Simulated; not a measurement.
Task: All-electron atom: the protactinium ion Pa31+ in [Kr] 4d10 4f12 5s2 (not the ground configuration). All-electron calculation, Dirac Kohn-Sham, LDA (Slater exchange, Perdew-Wang correlation), spin-unpolarised, spherical densities, finite nucleus; open shells fill j = l - 1/2 first; Fermi nuclear charge, rms radius 5.6995 fm. Program: a radial shooting solver on a logarithmic mesh with Libxc functionals. Some entries of the table are withheld. Estimate them.

orbital,occ.,eigenvalue (eV),r(max) (bohr),<r^2> (bohr^2)
1s1/2,2,(1),0.008297,0.0002706
2s1/2,2,-21890.72,0.04941,0.003990
2p1/2,2,-21164.08,0.03532,(2)
2p3/2,4,-17540.18,0.04413,(3)
3s1/2,2,-6197.868,0.1392,0.02573
3p1/2,2,-5862.866,0.1289,0.02310
3p3/2,4,-5027.215,0.1463,0.02918
3d3/2,4,-4486.167,0.1125,0.02189
3d5/2,6,-4315.048,0.1172,0.02351
4s1/2,2,-2221.465,0.3080,0.1166
4p1/2,2,-2069.759,0.3035,0.1158
4p3/2,4,-1843.878,0.3365,0.1411
4d3/2,4,-1599.147,0.3231,0.1382
4d5/2,6,-1556.271,0.3324,0.1458
4f5/2,6,-1237.123,0.2793,0.1320
4f7/2,6,-1225.451,0.2832,0.1353
5s1/2,2,-1076.193,0.6076,0.4182
5p1/2,0,-1010.474,0.6173,0.4351
5p3/2,0,-936.6043,0.6701,0.5045
6s1/2,0,-641.6568,1.042,1.118

Result: 
(1) 1s1/2 eigenvalue (eV): -113513.1
(2) 2p1/2 <r^2> (bohr^2): 0.002751
(3) 2p3/2 <r^2> (bohr^2): 0.003916

The calculation behind this took 0.13 s of wall time on one thread (processor not recorded).
